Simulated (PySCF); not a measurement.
The aim was a calculation of C$_{2}$H$_{7}$Si (SMILES C[SiH]C), doublet, at a GFN2-xTB geometry with B3LYP/3-21G run with PySCF.

The PySCF input:
```python
from pyscf import gto, scf, dft

mol = gto.Mole()
mol.atom = '''
C    -1.56185121    0.49454230    0.03245206
Si   -0.00034788   -0.58210181    0.13677635
C     1.56896069    0.45505303   -0.12764603
H    -1.64262882    0.96231092   -0.94808898
H    -2.45903288   -0.09646820    0.18941523
H    -1.55484237    1.28825268    0.77435229
H    -1.55484237    1.28825268    0.77435229
H    -0.06227941   -1.71333633   -0.79530449
H     1.56105374    0.92190253   -1.11191340
H     2.46231945   -0.15854174   -0.06224444
H     1.65762369    1.24773351    0.61007872
'''
mol.basis = '3-21g'
mol.charge = 0
mol.spin = 1
mol.verbose = 4
mol.build()

mf = dft.UKS(mol)
mf.xc = 'b3lyp'
mf.kernel()
mf.analyze()
```

It wrote (shortened):

```
Traceback (most recent call last):
  File "input.py", line 21, in <module>
  File "site-packages/pyscf/gto/mole.py", line 2604, in build
  File "site-packages/pyscf/gto/mole.py", line 2392, in nelec
RuntimeError: Electron number 34 and spin 1 are not consistent
Note mol.spin = 2S = Nalpha - Nbeta, not 2S+1
```

Question: Find the mistake and give the fix.

Answer: The line of atom 6 was pasted twice. The program stops before any SCF cycle: `RuntimeError: Electron number 34 and spin 1 are not consistent`. Mend: delete the second copy.
```diff
 mol.atom = '''
-C    -1.56185121    0.49454230    0.03245206
-Si   -0.00034788   -0.58210181    0.13677635
-C     1.56896069    0.45505303   -0.12764603
-H    -1.64262882    0.96231092   -0.94808898
-H    -2.45903288   -0.09646820    0.18941523
-H    -1.55484237    1.28825268    0.77435229
-H    -1.55484237    1.28825268    0.77435229
-H    -0.06227941   -1.71333633   -0.79530449
-H     1.56105374    0.92190253   -1.11191340
-H     2.46231945   -0.15854174   -0.06224444
-H     1.65762369    1.24773351    0.61007872
+    C    -1.561851    0.494542    0.032452
+    Si   -0.000348   -0.582102    0.136776
+    C     1.568961    0.455053   -0.127646
+    H    -1.642629    0.962311   -0.948089
+    H    -2.459033   -0.096468    0.189415
+    H    -1.554842    1.288253    0.774352
+    H    -0.062279   -1.713336   -0.795304
+    H     1.561054    0.921903   -1.111913
+    H     2.462319   -0.158542   -0.062244
+    H     1.657624    1.247734    0.610079
 '''
```
The mended run converges to -367.93622 Eh.
